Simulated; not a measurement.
Species: Rn+. Configuration: [Hg] 6p5.

Method: scalar-relativistic Kohn-Sham, PBE, spin-polarised, spherical densities, finite nucleus; open shells are filled with parallel spins first (spin-orbit coupling, left out, can overturn this in heavy ions); Fermi nuclear charge, rms radius 5.6915 fm; computed with a radial shooting solver on a logarithmic mesh with Libxc functionals.

Energy parts (eV):
part                       energy
total                  -640745.38
kinetic                 734199.24
electron-nucleus      -1606321.85
Hartree                 242782.81
exchange-correlation    -11405.57

Orbitals (lengths in bohr, moments of r in powers of bohr):
orbital  occ.  eigenvalue (eV)      <r>   <1/r>      <r^2>
1s up       1        -98561.36  0.01504   109.2  0.0003153
1s down     1        -98561.34  0.01504   109.2  0.0003153
2s up       1        -17957.40  0.06326   25.70   0.004753
2s down     1        -17957.39  0.06326   25.70   0.004753
2p up       3        -15235.37  0.05800   22.18   0.004119
2p down     3        -15235.35  0.05800   22.18   0.004119
3s up       1        -4411.393   0.1632   9.515    0.03048
3s down     1        -4411.380   0.1632   9.515    0.03048
3p up       3        -3641.258   0.1660   8.506    0.03196
3p down     3        -3641.243   0.1660   8.506    0.03196
3d up       5        -2901.588   0.1506   7.949    0.02651
3d down     5        -2901.573   0.1506   7.949    0.02651
4s up       1        -1058.808   0.3567   4.123     0.1435
4s down     1        -1058.785   0.3567   4.123     0.1435
4p up       3        -806.5281   0.3816   3.679     0.1654
4p down     3        -806.5041   0.3816   3.680     0.1654
4d up       5        -528.8149   0.3987   3.318     0.1832
4d down     5        -528.7879   0.3987   3.318     0.1832
4f up       7        -226.1427   0.4071   2.951     0.1963
4f down     7        -226.1128   0.4071   2.951     0.1962
5s up       1        -210.8603   0.7690   1.790     0.6614
5s down     1        -210.7962   0.7690   1.790     0.6614
5p up       3        -137.2204   0.8706   1.543     0.8520
5p down     3        -137.1593   0.8704   1.543     0.8516
5d up       5         -55.6925    1.076   1.221      1.325
5d down     5         -55.5697    1.074   1.223      1.319
6s up       1         -31.0211    1.839  0.7033      3.794
6s down     1         -30.4341    1.835  0.7063      3.778
6p up       3         -16.2569    2.343  0.5423      6.210
6p down     2         -15.5958    2.353  0.5412      6.278
7s up       0          -5.8046    4.785  0.2615      25.62
7s down     0          -5.5898    4.856  0.2570      26.39

The highest occupied level is 6p down at -15.596 eV. The spin density at the nucleus is -6.927 e/bohr^3 (1s -0.576, 2s 0.189, 3s 0.204, 4s 0.110, 5s 0.533, 6s -7.387).

The run behind this took 0.28 s (wall time) on one thread (processor not recorded).
